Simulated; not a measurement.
Species: Mg V. Configuration: [He] 2s2 2p4.

All-electron calculation, scalar-relativistic Kohn-Sham, BLYP, spin-polarised, spherical densities, finite nucleus; open shells are filled with parallel spins first; Fermi nuclear charge, rms radius 3.057 fm. Program: a radial shooting solver on a logarithmic mesh with Libxc functionals.

Energy parts (Ry):
total: -385.15409
kinetic: 385.83669
electron-nucleus: -874.10481
Hartree: 131.54088
exchange-correlation: -28.42686

Orbitals (lengths in bohr, moments of r in powers of bohr; <r^-3> diverges for s and p1/2):
| orbital | occ. | eigenvalue (Ry) | <r^-3> | <r^2> | <r> |
|---|---|---|---|---|---|
| 1s up | 1 | -100.0453 | - | 0.02298 | 0.1306 |
| 1s down | 1 | -99.83540 | - | 0.02288 | 0.1303 |
| 2s up | 1 | -11.99223 | - | 0.4955 | 0.6460 |
| 2s down | 1 | -11.54752 | - | 0.5087 | 0.6541 |
| 2p up | 3 | -9.67946 | 31.87 | 0.4494 | 0.6010 |
| 2p down | 1 | -9.19543 | 30.95 | 0.4693 | 0.6130 |

The highest occupied level is 2p down at -125.11 eV. The spin density at the nucleus is -0.238 e/bohr^3 (1s -1.533, 2s 1.295). Summed over all electrons, <r^2> = 2.867 bohr^2, which gives a Langevin (diamagnetic) susceptibility term of -2.27 x 10^-6 cm^3/mol. The density falls to 0.001 e/bohr^3 at r = 1.90 bohr.

Timing: the calculation behind this took 0.14 s of wall time on one thread (processor not recorded).
